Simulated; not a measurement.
Cost and result for the atomization energy of CH$_{6}$ClNSi$_{2}$, SMILES `[SiH3][Si]1(Cl)CN1` (11 atoms, 11 bonds).

```xyz
11

Si    1.2747    1.5134    0.5715
Si   -0.4775    0.1825   -0.1732
Cl   -2.0626    1.3473   -0.7873
C    -0.4389   -1.5230   -0.8374
N    -0.7771   -1.3046    0.6047
H     2.4318    0.6399    0.8910
H     1.6438    2.4767   -0.4971
H     0.8486    2.2590    1.7839
H    -1.2612   -1.7890   -1.5018
H     0.4590   -2.1118   -1.0083
H    -1.6405   -1.6904    0.9540
```

Charge 0, multiplicity 1. All single points use the PBE0-D4/def2-TZVP geometry. Program: an electronic-structure code. All runs use 4 threads of an Intel Xeon Platinum 8488C on a shared host. Times are those of one run each, without the atoms' runs, and a repeat can differ threefold. Electronic energies, without spin–orbit coupling; frozen cores. CCSD(T)/CBS adds CCSD(T) − MP2 in def2-TZVPP to the MP2 limit, and its time is that of the two runs behind it. T1 = 0.012. B3LYP takes the VWN-RPA correlation (the form of Gaussian; ORCA's B3LYP/G).

CCSD(T)/CBS is a level of theory with its own doubt, some kJ/mol a heavy atom from the limit and from the frozen cores, so smaller differences don't rank the functionals.

| level | functions | wall time | atomization (kJ/mol) | difference from CCSD(T)/CBS | per bond |
| --- | --- | --- | --- | --- | --- |
| PBE-D4/def2-TZVPP (with forces) | 272 | 2.3 s | 3718.0 | 58.3 | 5.3 |
| PBE0-D4/def2-TZVPP | 272 | 2.9 s | 3663.7 | 4.0 | 0.4 |
| r2SCAN-D4/def2-TZVPP (with forces) | 272 | 3.7 s | 3669.1 | 9.4 | 0.8 |
| B3LYP-D4/def2-TZVPP (with forces) | 272 | 4.5 s | 3655.1 | -4.6 | -0.4 |
| B2PLYP/def2-TZVPP | 272 | 5.5 s | 3604.2 | -55.5 | -5.1 |
| ωB97X-V/def2-TZVPP | 272 | 6.5 s | 3694.2 | 34.5 | 3.1 |
| ωB97M-V/def2-TZVPP (with forces) | 272 | 8.5 s | 3676.8 | 17.1 | 1.5 |
| MP2/def2-QZVPP | 504 | 20 s | 3656.8 | -2.9 | -0.3 |
| CCSD(T)/def2-TZVPP | 272 | 97 s | 3543.0 | -116.7 | -10.6 |
| CCSD(T)/CBS(def2) | – | 120 s | 3659.7 | 0.0 | 0.0 |

In def2-TZVPP, CCSD(T) changes the Hartree–Fock value by +942.4 kJ/mol (the triples alone add +59.3 kJ/mol) and MP2 changes it by +986.4 kJ/mol; breaking electron pairs costs correlation energy, which Hartree–Fock lacks. From PBE to PBE0 (25 % exact exchange), in def2-TZVPP and without D4, the atomization energy moves by −50.2 kJ/mol: exact exchange takes away binding that semilocal exchange gives to molecules. The D4 term adds +46.1 kJ/mol with B3LYP and +24.4 kJ/mol with PBE0; it sums over pairs of atoms, weighted by their polarisabilities, and B3LYP, whose exchange is more repulsive, gets the larger term.
